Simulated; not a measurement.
Reaction (cleavage of the Si–Al bond): `C[SiH](S)[AlH][OH]` + `N[SiH3]` → `C[SiH](S)N[SiH3]` + `[OH][AlH2]`

Program: an electronic-structure code. Geometries: PBE0-D4/def2-TZVP. ΔE: electronic, gas phase. CCSD(T)/CBS adds triple-zeta CCSD(T) − MP2 to the extrapolated MP2 energy (def2 sets, frozen cores). This one scheme is used for every species. Functionals use def2-TZVPP. B3LYP here is the variant with VWN-RPA as its local correlation; programs differ in this. Each species was taken in one conformer, which may not be the lowest. Close contacts that the SMILES don't draw, and that count in the energies: Al···S 2.63 Å in `C[SiH](S)[AlH][OH]`.

`C[SiH](S)[AlH][OH]`:

```xyz
12

C    -1.418   -1.438    0.904
Si    0.042   -0.838   -0.103
S    -0.679    0.687   -1.617
Al    1.296    1.184    0.040
O     2.812    1.212   -0.733
H    -1.849   -0.626    1.492
H    -2.192   -1.860    0.260
H    -1.085   -2.215    1.598
H     0.507   -1.915   -1.021
H    -1.429    1.370   -0.734
H     0.730    2.414    0.870
H     3.264    2.024   -0.955
```

`N[SiH3]`:

```xyz
7

N    -1.032   -0.234   -0.133
Si    0.627    0.095    0.182
H    -1.281   -0.929   -0.818
H    -1.697    0.523   -0.137
H     1.315   -1.204    0.401
H     1.367    0.813   -0.899
H     0.701    0.936    1.404
```

`C[SiH](S)N[SiH3]`:

Z-matrix (Å, degrees):
```
C
Si 1 1.860
H 1 1.094 2 111.1
H 1 1.092 2 109.7 3 -119.7
H 1 1.093 2 111.4 3 120.9
S 2 2.144 1 112.6 3 176.9
N 2 1.722 1 107.9 3 -59.5
H 2 1.487 1 111.2 3 63.9
H 6 1.344 2 94.6 1 61.5
Si 7 1.728 2 129.2 1 0.2
H 7 1.010 2 115.7 1 -175.3
H 10 1.489 7 112.5 2 -63.1
H 10 1.485 7 107.6 2 177.2
H 10 1.488 7 111.5 2 57.2
```

`[OH][AlH2]`:

```xyz
5

O     0.263    1.162    0.248
Al   -0.057   -0.497    0.105
H     0.179    1.778   -0.477
H    -0.523   -1.089   -1.290
H     0.138   -1.354    1.414
```

| level | ΔE (kcal/mol) |
| --- | --- |
| PBE0 | -13.3 |
| B3LYP | -17.4 |

**Question.** What does CCSD(T)/CBS give? (Estimate.)

**Answer.** The calculation gave: -18.6 kcal/mol. The listed levels differ from it by 5.3, 1.2 kcal/mol.

Largest T1 diagnostic among the species: 0.012.

In def2-TZVPP, CCSD(T) changes the Hartree–Fock value by +6.0 kcal/mol (the triples alone add +1.0 kcal/mol) and MP2 changes it by +4.4 kcal/mol. From PBE to PBE0 (25 % exact exchange), in def2-TZVPP and without D4, ΔE moves by −2.2 kcal/mol. The D4 term adds −1.4 kcal/mol with B3LYP and −0.8 kcal/mol with PBE0; it sums over pairs of atoms, weighted by their polarisabilities, and B3LYP, whose exchange is more repulsive, gets the larger term.

CCSD(T)/CBS has its own doubt, a few kJ/mol and more with outer-core shells, so smaller differences from it don't rank the levels.

Wall-clock times of runs on species here (5 to 14 atoms): PBE0-D4/def2-TZVPP single point (4 runs), 0.6 to 4.2 s each on 2 to 4 threads, plus one NVIDIA H100 GPU for one of the runs; CCSD(T)/def2-TZVPP single point (4 runs), 2.9 s to 3.7 min each on 2 to 4 threads, plus one NVIDIA H100 GPU for one of the runs; PBE0-D4/def2-TZVP vibrational analysis (2 runs), 15 to 22 s each on 2 to 4 threads; PBE0-D4/def2-TZVP relaxation (4 runs), 2.9 to 82 s each on 2 to 4 threads, plus one NVIDIA H100 GPU for one of the runs. They ran on AMD EPYC 7R13 or Arm Neoverse V2 (where recorded). Some hosts and some GPUs were shared, so the times are rough. The program was a development build.
